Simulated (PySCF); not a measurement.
Geometry (Å), X unknown:
```csv
atom,x,y,z
X1,-0.36,-0.25,0.53
C2,1.60,-0.94,-0.07
C3,2.49,-1.36,1.09
H4,2.07,-0.16,-0.69
H5,1.41,-1.79,-0.75
H6,3.44,-1.78,0.74
H7,2.74,-0.50,1.74
H8,2.00,-2.11,1.73
C9,-2.06,0.90,-0.15
C10,-1.89,1.63,-1.47
H11,-2.29,1.60,0.68
H12,-2.89,0.18,-0.18
H13,-2.81,2.19,-1.74
H14,-1.07,2.37,-1.44
H15,-1.68,0.95,-2.30
F16,-0.73,-0.96,2.35
```

Total charge 0, multiplicity 1, PBE0-D3(BJ)/def2-SVP geometry.

GIAO shieldings of the other atoms, PBE0, x2c-TZVPall-2c with free s on X and pcSseg-1 elsewhere, two-component X2C with screened spin–orbit coupling, gas phase (PySCF).

| atoms | spin-free (ppm) | with spin–orbit (ppm) |
| --- | --- | --- |
| F16 | 310.1 | 315.1 |
| C2/C9 | 170.0 | 163.5 |
| C3/C10 | 171.8 | 172.1 |
| H4/H5/H11/H12 | 30.28 | 30.25 |
| H6/H7/H8/H13/H14/H15 | 29.91 | 29.85 |

The difference holds spin–orbit coupling and the nuclei's own spin-dependent field terms, which count from fluorine on.

Question: What is X, and roughly what is its own shielding with spin–orbit coupling?

Answer: X is indium (In); σ = 3542 ppm at X1. The compound is `C[CH2][In]([F])[CH2]C`, C4H10FIn.

Of two timed runs behind this (inputs of 16 atoms), the shorter took 66 s of wall time and the longer 3.4 min, on one thread of Arm Neoverse V2. The hosts were shared, so the times are rough.
